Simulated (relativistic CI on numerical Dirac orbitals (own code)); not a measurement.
# Line list: Electric-dipole lines, Cf⁴⁰⁺

Method of calculation: Dirac-Coulomb-Breit CI, orbitals from a KLI potential per configuration, QED by a radiative potential, unscaled Slater integrals (own radial code, finite nucleus).

CI space (outside the closed core [Ar] 3d10): 4s²4p⁶4d¹⁰4f¹², 4s²4p⁶4d⁹4f¹³, 4s²4p⁶4d¹⁰4f¹¹5s, 4s²4p⁶4d⁸4f¹⁴, 4s²4p⁶4d¹⁰4f¹⁰5s², 4s²4p⁶4d¹⁰4f¹¹5p, 4s²4p⁵4d¹⁰4f¹³, 4s²4p⁶4d¹⁰4f¹⁰5s5p, 4s²4p⁶4d⁹4f¹²5s, 4s4p⁶4d¹⁰4f¹³, 4s²4p⁴4d¹⁰4f¹⁴, 4s²4p⁶4d¹⁰4f¹¹5f, 4s²4p⁶4d⁸4f¹³5s, 4s²4p⁶4d¹⁰4f¹¹6p, 4p⁶4d¹⁰4f¹⁴, 4s4p⁶4d⁹4f¹⁴. Levels of other configurations are missing.

```tsv
λ vac (nm)	Lower	Upper	A (s⁻¹)	E lower (Ry)	E upper (Ry)
2.7307	4s²4p⁶4d¹⁰4f¹² ¹G4 [6]	4s²4p⁶4d⁹4f¹³ ³D°3 [191]	2.61e+12	1.3725	34.7432
2.7342	4s²4p⁶4d¹⁰4f¹² ³F3 [7]	4s²4p⁶4d⁹4f¹³ ³D°3 [191]	1.45e+12	1.4149	34.7432
2.7409	4s²4p⁶4d¹⁰4f¹² ³H5 [4]	4s²4p⁶4d⁹4f¹³ ³G°4 [190]	3.68e+12	1.2196	34.4662
2.7536	4s²4p⁶4d¹⁰4f¹² ¹G4 [6]	4s²4p⁶4d⁹4f¹³ ³G°4 [190]	1.09e+12	1.3725	34.4662
2.8078	4s²4p⁶4d¹⁰4f¹² ³H4 [11]	4s²4p⁶4d⁹4f¹³ ³H°4 [196]	1.43e+12	2.5692	35.0242
2.9107	4s²4p⁶4d¹⁰4f¹² ³H6 [1]	4s²4p⁶4d⁹4f¹³ ³H°5 [186]	5.36e+11	0.0000	31.3073
3.0032	4s²4p⁶4d¹⁰4f¹² ³H6 [1]	4s²4p⁶4d⁹4f¹³ ³G°5 [175]	4.52e+12	0.0000	30.3435
3.0086	4s²4p⁶4d¹⁰4f¹² ³F4 [2]	4s²4p⁶4d⁹4f¹³ ³D°3 [176]	3.08e+12	0.1247	30.4133
3.0287	4s²4p⁶4d¹⁰4f¹² ³H5 [4]	4s²4p⁶4d⁹4f¹³ ³H°5 [186]	7.97e+11	1.2196	31.3073
3.0443	4s²4p⁶4d¹⁰4f¹² ³F3 [7]	4s²4p⁶4d⁹4f¹³ ³D°2 [187]	2.09e+12	1.4149	31.3482
3.0605	4s²4p⁶4d¹⁰4f¹² ¹G4 [6]	4s²4p⁶4d⁹4f¹³ ³F°3 [184]	1.86e+12	1.3725	31.1475
3.0649	4s²4p⁶4d¹⁰4f¹² ³F3 [7]	4s²4p⁶4d⁹4f¹³ ³F°3 [184]	1.13e+12	1.4149	31.1475
3.0687	4s²4p⁶4d¹⁰4f¹² ³H5 [4]	4s²4p⁶4d⁹4f¹³ ³G°4 [180]	1.86e+12	1.2196	30.9153
3.0846	4s²4p⁶4d¹⁰4f¹² ¹G4 [6]	4s²4p⁶4d⁹4f¹³ ³G°4 [180]	8.72e+11	1.3725	30.9153
3.1055	4s²4p⁶4d¹⁰4f¹² ¹I6 [9]	4s²4p⁶4d⁹4f¹³ ³H°5 [186]	1.21e+12	1.9640	31.3073
3.1147	4s²4p⁶4d¹⁰4f¹² ¹D2 [3]	4s²4p⁶4d⁹4f¹³ ¹D°2 [171]	2.65e+12	0.5888	29.8461
3.1316	4s²4p⁶4d¹⁰4f¹² ³F4 [2]	4s²4p⁶4d⁹4f¹³ ³F°4 [155]	1.93e+12	0.1247	29.2240
3.1364	4s²4p⁶4d¹⁰4f¹² ³H6 [1]	4s²4p⁶4d⁹4f¹³ ³H°6 [150]	8.38e+11	0.0000	29.0544
6.0086	4s²4p⁶4d¹⁰4f¹¹5s ⁵I°8 [14]	4s²4p⁶4d¹⁰4f¹¹5p ³I7 [195]	1.84e+11	19.7379	34.9039
6.0127	4s²4p⁶4d¹⁰4f¹¹5s ⁵I°8 [14]	4s²4p⁶4d¹⁰4f¹¹5p ⁵I8 [194]	5.18e+11	19.7379	34.8936
6.0560	4s²4p⁶4d¹⁰4f¹¹5s ³G°5 [16]	4s²4p⁶4d¹⁰4f¹¹5p ³H6 [199]	6.46e+11	20.1328	35.1801
6.0637	4s²4p⁶4d¹⁰4f¹¹5s ⁵I°8 [14]	4s²4p⁶4d¹⁰4f¹¹5p ⁵K9 [192]	8.53e+11	19.7379	34.7660
6.0696	4s²4p⁶4d¹⁰4f¹¹5s ³F°4 [17]	4s²4p⁶4d¹⁰4f¹¹5p ³F4 [200]	4.95e+11	20.2292	35.2427
6.0705	4s²4p⁶4d¹⁰4f¹¹5s ³G°5 [16]	4s²4p⁶4d¹⁰4f¹¹5p ³G5 [198]	4.15e+11	20.1328	35.1443
6.0794	4s²4p⁶4d¹⁰4f¹¹5s ³I°7 [15]	4s²4p⁶4d¹⁰4f¹¹5p ³I7 [195]	5.29e+11	19.9146	34.9039
6.0836	4s²4p⁶4d¹⁰4f¹¹5s ³I°7 [15]	4s²4p⁶4d¹⁰4f¹¹5p ⁵I8 [194]	3.13e+11	19.9146	34.8936
6.0862	4s²4p⁶4d¹⁰4f¹¹5s ³I°7 [15]	4s²4p⁶4d¹⁰4f¹¹5p ³H6 [193]	7.29e+11	19.9146	34.8872
6.1097	4s²4p⁶4d¹⁰4f¹¹5s ³F°4 [17]	4s²4p⁶4d¹⁰4f¹¹5p ³G5 [198]	3.15e+11	20.2292	35.1443
15.015	4s²4p⁶4d¹⁰4f¹¹5s ⁵I°8 [14]	4s²4p⁶4d¹⁰4f¹¹5p ⁵H7 [96]	3.68e+10	19.7379	25.8068
15.184	4s²4p⁶4d¹⁰4f¹¹5s ³I°7 [15]	4s²4p⁶4d¹⁰4f¹¹5p ³K8 [97]	3.34e+10	19.9146	25.9162
```

Terms are leading LS components. Brackets give the number of a level in order of energy, since labels repeat. The list gives strong lines, with weight on those to low levels, without lines whose two gauges differ by over a factor of 2.5, among the lowest 200 of 2843 levels, so that lines to higher ones, which can be the strongest, are missing. Levels whose partners in the same complex of configurations lie outside the list can be far off, and so can their lines. Rates are taken at the computed energies, electric ones in the length gauge.

At this charge energies of transitions that change n are usually good to better than 1 %, and those within a shell (Δn = 0) to a few per cent. Terms inside the open d or f shell come out 10 to 20 % too wide with unscaled integrals.

(1) From the table, what is the radiative lifetime of 4s²4p⁶4d⁹4f¹³ ³H°5?

## Answers

(1) The listed rates from this level add up to about 2.55e+12 s⁻¹, 98 % of its decay; with all channels τ = 3.84e-13 s.

LS names give the leading component of a level, which can be under half, so a name can repeat, a term be missing and a line seem to break the LS rules.

Run time: the calculation behind this took 1.7 s (wall time) on one thread (processor not recorded).
